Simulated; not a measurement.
Reactions of CH₈B₂InN, SMILES `CB[BH][InH][NH2]`.

Calculated with an electronic-structure code (gas phase, PBE0-D4/def2-TZVP geometries, no zero-point term in ΔE). CBS: MP2 limit from def2 TZ/QZ plus the TZ coupled-cluster correction, frozen cores. This one scheme is used for every species. Functionals use def2-TZVPP. Elements past krypton have def2 core potentials. For In outer-core shells are correlated without core-valence functions, which leaves a few kJ/mol of doubt a bond. Each species was taken in one conformer, which may not be the lowest. Close contacts that the SMILES don't draw, and that count in the energies: H···B 1.32 Å in `CB[BH][AlH][NH2]`.

| reaction | PBE-D4 (kcal/mol) | r2SCAN-D4 (kcal/mol) | ωB97M-V (kcal/mol) | MP2/CBS(def2) (kcal/mol) | CCSD(T)/CBS(def2) (kcal/mol) |
| --- | --- | --- | --- | --- | --- |
| `CB[BH][InH][NH2]` + `NCF` → `CBBF` + `N[CH2][InH][NH2]` | -22.9 | -23.9 | -25.9 | -28.7 | -27.0 |
| `CB[BH][InH][NH2]` + `NCN` → `CBBN` + `N[CH2][InH][NH2]` | -29.3 | -29.8 | -30.9 | -31.9 | -30.5 |
| `CB[BH][InH][NH2]` + `[NH2][AlH2]` → `CB[BH][AlH][NH2]` + `[NH2][InH2]` | -9.9 | -8.4 | -6.9 | -7.9 | -6.0 |
| `CB[BH][InH][NH2]` + `C#CCC` → `C[CH2][InH][NH2]` + `C#CBBC` | -4.8 | -6.1 | -6.7 | -7.7 | -7.1 |
| `CB[BH][InH][NH2]` + hydrogen peroxide → `CBBO` + `[NH2][InH][OH]` | -105.0 | -110.5 | -112.6 | -120.6 | -115.2 |

Largest T1 diagnostic: 0.016, for `[NH2][InH][OH]`.

Wall-clock times of runs on species here (4 to 13 atoms): PBE-D4/def2-TZVPP single point (15 runs), 0.55 to 8 s each; PBE0-D4/def2-TZVP vibrational analysis (14 runs), 4 s to 7.4 min each. They ran on 2 to 4 threads of various AMD EPYC, Arm Neoverse and Intel Xeon processors (where recorded). Some hosts were shared, so the times are rough. The program was a development build.
